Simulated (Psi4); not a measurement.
C₄H₁₄B₂, quintet, at a GFN2-xTB geometry of the parent state (a higher spin typed on purpose: for a closed-shell molecule this is an excited state); TPSS/6-31G** run with Psi4.

The Psi4 input:
```
memory 2 GB

molecule mol {
0 5
B     0.922987   -0.012720   -0.000724
B    -0.922987    0.012720    0.000724
H     0.013216    0.959393   -0.006688
C     1.767173   -0.014849    1.361971
H     2.405765   -0.893964    1.430934
H     1.148190   -0.000090    2.255862
H     2.429751    0.847219    1.418795
C     1.764772   -0.033825   -1.364742
H     2.403253   -0.913823   -1.422587
H     2.427238    0.827361   -1.434726
H     1.144216   -0.031501   -2.257661
H    -0.013216   -0.959393    0.006688
C    -1.764772    0.033825    1.364742
H    -2.427238   -0.827361    1.434726
H    -2.403253    0.913823    1.422587
H    -1.144216    0.031501    2.257661
C    -1.767173    0.014849   -1.361971
H    -2.429751   -0.847219   -1.418795
H    -1.148190    0.000090   -2.255862
H    -2.405765    0.893964   -1.430934
}

set {
  basis 6-31g**
  reference uks
}

energy('tpss')
print_variables()
```

Output, abridged:

```
   => Loading Basis Set <=

    Name: 6-31G**
    Role: ORBITAL
    Keyword: BASIS

         ---------------------------------------------------------
                                   SCF
               by Justin Turney, Rob Parrish, Andy Simmonett
                          and Daniel G. A. Smith
                              UKS Reference
         ---------------------------------------------------------

  ==> Geometry <==

    Molecular point group: ci
    Full point group: Ci

    Geometry (in Angstrom), charge = 0, multiplicity = 5:

       Center              X                  Y                   Z               Mass
    ------------   -----------------  -----------------  -----------------  -----------------
         B            0.922987000000    -0.012720000000    -0.000724000000    11.009305360000
         B           -0.922987000000     0.012720000000     0.000724000000    11.009305360000
         H            0.013216000000     0.959393000000    -0.006688000000     1.007825032230
         C            1.767173000000    -0.014849000000     1.361971000000    12.000000000000
         H            2.405765000000    -0.893964000000     1.430934000000     1.007825032230
         H            1.148190000000    -0.000090000000     2.255862000000     1.007825032230
         H            2.429751000000     0.847219000000     1.418795000000     1.007825032230
         C            1.764772000000    -0.033825000000    -1.364742000000    12.000000000000
         H            2.403253000000    -0.913823000000    -1.422587000000     1.007825032230
         H            2.427238000000     0.827361000000    -1.434726000000     1.007825032230
         H            1.144216000000    -0.031501000000    -2.257661000000     1.007825032230
         H           -0.013216000000    -0.959393000000     0.006688000000     1.007825032230
         C           -1.764772000000     0.033825000000     1.364742000000    12.000000000000
         H           -2.427238000000    -0.827361000000     1.434726000000     1.007825032230
         H           -2.403253000000     0.913823000000     1.422587000000     1.007825032230
         H           -1.144216000000     0.031501000000     2.257661000000     1.007825032230
         C           -1.767173000000     0.014849000000    -1.361971000000    12.000000000000
         H           -2.429751000000    -0.847219000000    -1.418795000000     1.007825032230
         H           -1.148190000000     0.000090000000    -2.255862000000     1.007825032230
         H           -2.405765000000     0.893964000000    -1.430934000000     1.007825032230

  Running in ci symmetry.

  Rotational constants: A =      0.12567  B =      0.07367  C =      0.04858 [cm^-1]
  Rotational constants: A =   3767.61264  B =   2208.42694  C =   1456.24412 [MHz]
  Nuclear repulsion =  222.667934652729343

  Charge       = 0
  Multiplicity = 5
  Electrons    = 48
  Nalpha       = 26
  Nbeta        = 22

  ==> Algorithm <==

  SCF Algorithm Type is DF.
  DIIS enabled.
  MOM disabled.
  Fractional occupation disabled.
  Guess Type is SAD.
  Energy threshold   = 1.00e-06
  Density threshold  = 1.00e-06
  Integral threshold = 1.00e-12

  ==> Primary Basis <==

  Basis Set: 6-31G**
    Blend: 6-31G**
    Number of shells: 78
    Number of basis functions: 160
    Number of Cartesian functions: 160
    Spherical Harmonics?: false
    Max angular momentum: 2

  ==> DFT Potential <==

   => LibXC <=

    Version 7.1.2
    S. Lehtola, C. Steigemann, M. J. T. Oliveira, and M. A. L. Marques,  SoftwareX 7, 1–5 (2018) (10.1016/j.softx.2017.11.002)

   => Composite Functional: TPSS <=

    TPSS Meta-GGA XC Functional

    J. Tao, et al., Phys. Rev. Lett., 91, 146401, 2003

    Deriv               =              1
    GGA                 =           TRUE
    Meta                =           TRUE

    Exchange Hybrid     =          FALSE
    MP2 Hybrid          =          FALSE

   => Exchange Functionals <=

    1.0000   XC_MGGA_X_TPSS

[...]

  ==> Iterations <==

                           Total Energy        Delta E     RMS |[F,P]|

   @DF-UKS iter SAD:  -209.62271296860627   -2.09623e+02   0.00000e+00
    Occupation by irrep:
             Ag    Au
    DOCC [    11,   11 ]
    SOCC [     3,    1 ]
    NA   [    14,   12 ]
    NB   [    11,   11 ]

   @DF-UKS iter   1:  -209.33011751257516    2.92595e-01   9.94192e-03 ADIIS/DIIS
   @DF-UKS iter   2:  -208.68168738651275    6.48430e-01   1.33648e-02 ADIIS/DIIS
   @DF-UKS iter   3:  -210.06753241743010   -1.38585e+00   1.40682e-03 ADIIS/DIIS
   @DF-UKS iter   4:  -209.99438795233345    7.31445e-02   2.64855e-03 ADIIS/DIIS
   @DF-UKS iter   5:  -210.08436093529912   -8.99730e-02   5.42583e-04 ADIIS/DIIS
   @DF-UKS iter   6:  -210.08729323252521   -2.93230e-03   2.27790e-04 ADIIS/DIIS
   @DF-UKS iter   7:  -210.08803098196907   -7.37749e-04   5.04158e-05 DIIS
   @DF-UKS iter   8:  -210.08808489141904   -5.39094e-05   1.89494e-05 DIIS
   @DF-UKS iter   9:  -210.08808853439143   -3.64297e-06   5.32083e-06 DIIS
   @DF-UKS iter  10:  -210.08808883465650   -3.00265e-07   2.56811e-06 DIIS
   @DF-UKS iter  11:  -210.08808883064123    4.01528e-09   2.85920e-06 DIIS
   @DF-UKS iter  12:  -210.08808890180964   -7.11684e-08   4.26916e-07 DIIS
  Energy and wave function converged.

  ==> Post-Iterations <==

   Electrons on quadrature grid:
      Nalpha   =   25.9997715718 ; deviation = -2.284e-04
      Nbeta    =   21.9998076176 ; deviation = -1.924e-04
      Ntotal   =   47.9995791894 ; deviation = -4.208e-04

   @Spin Contamination Metric:   7.965756953E-03
   @S^2 Expected:                6.000000000E+00
   @S^2 Observed:                6.007965757E+00
   @S   Expected:                2.000000000E+00
   @S   Observed:                2.000000000E+00

    Orbital Energies [Eh]
    ---------------------

    Alpha Occupied:

[...]
    Alpha Virtual:

[...]
    Beta Occupied:

[...]
      11Ag    -0.299235

    Beta Virtual:

[...]
    Final Occupation by Irrep:
             Ag    Au
    DOCC [    11,   11 ]
    SOCC [     3,    1 ]
    NA   [    14,   12 ]
    NB   [    11,   11 ]

  @DF-UKS Final Energy:  -210.08808890180964

   => Energetics <=

    Nuclear Repulsion Energy =            222.6679346527293433
    One-Electron Energy =                -719.6539127758258019
    Two-Electron Energy =                 321.9757621503594578
    DFT Exchange-Correlation Energy =     -35.0778729290726332
    Empirical Dispersion Energy =           0.0000000000000000
    VV10 Nonlocal Energy =                  0.0000000000000000
    Total Energy =                       -210.0880889018096411

  UHF NO Occupations:
  HONO-2 :   12 Ag 1.0000000
  HONO-1 :   13 Ag 1.0000000
  HONO-0 :   14 Ag 1.0000000
  LUNO+0 :   13 Au 0.0010710
  LUNO+1 :   14 Au 0.0007659
  LUNO+2 :   15 Ag 0.0004840
  LUNO+3 :   15 Au 0.0003449

Computation Completed

Properties will be evaluated at   0.000000,   0.000000,   0.000000 [a0]

Properties computed using the SCF density matrix

 Multipole Moments:

 ------------------------------------------------------------------------------------
     Multipole            Electronic (a.u.)      Nuclear  (a.u.)        Total (a.u.)
 ------------------------------------------------------------------------------------

 L = 1.  Multiply by 2.5417464519 to convert [e a0] to [Debye]
 Dipole X            :          0.0000000            0.0000000            0.0000000
 Dipole Y            :          0.0000000            0.0000000            0.0000000
 Dipole Z            :          0.0000000           -0.0000000           -0.0000000
 Magnitude           :                                                    0.0000000

 ------------------------------------------------------------------------------------

  Variable Map:
  ----------------------------------------------------------------------------
[...]
  Array Variable Map:
  ----------------------------------------------------------------------------
[...]
[...]
```
